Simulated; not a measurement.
Reaction (substitution at a C–C bond): `CCCCCCC=O` + `OCO` → `O=CCOCO` + `CCCCC`

Gas-phase electronic energies from the program, PBE0-D4/def2-TZVP geometries. CCSD(T)/CBS is the MP2 limit (def2-TZVPP, def2-QZVPP) plus CCSD(T) − MP2 in def2-TZVPP, frozen cores. This one scheme is used for every species. DFT in def2-TZVPP. B3LYP here is the variant with VWN-RPA as its local correlation; programs differ in this. Each species was taken in one conformer, which may not be the lowest.

```
             level  ΔE (kcal/mol)  difference from CCSD(T)/CBS
          B3LYP-D4            8.9                         -2.4
           ωB97M-V            9.9                         -1.4
            B2PLYP            9.4                         -1.9
              PBE0            9.9                         -1.4
             B3LYP            8.3                         -3.0
    MP2/def2-TZVPP           12.0                          0.7
CCSD(T)/def2-TZVPP           10.6                         -0.7
      HF/CBS(def2)            8.4                         -2.9
     MP2/CBS(def2)           12.7                          1.4
    CCSD/CBS(def2)           11.2                         -0.1
       CCSD(T)/CBS           11.3                            0
```

Largest T1 diagnostic among the species: 0.014.

In def2-TZVPP, CCSD(T) changes the Hartree–Fock value by +2.3 kcal/mol (the triples alone add +0.0 kcal/mol) and MP2 changes it by +3.7 kcal/mol. From PBE to PBE0 (25 % exact exchange), in def2-TZVPP and without D4, ΔE moves by +0.9 kcal/mol.

CCSD(T)/CBS has its own doubt, a few kJ/mol and more with outer-core shells, so smaller differences from it don't rank the levels.

Wall times of runs on species here (7 to 22 atoms): CCSD(T)/def2-QZVPP single point, 3.1 s on one NVIDIA H100 GPU, with 2 threads; CCSD(T)/def2-TZVPP single point (4 runs), 12 s to 5.6 min each on 2 to 4 threads, plus one NVIDIA H100 GPU for 2 of the runs. They ran on AMD EPYC 7R13 or Arm Neoverse V1. The hosts and some GPUs were shared, and the program was a development build.
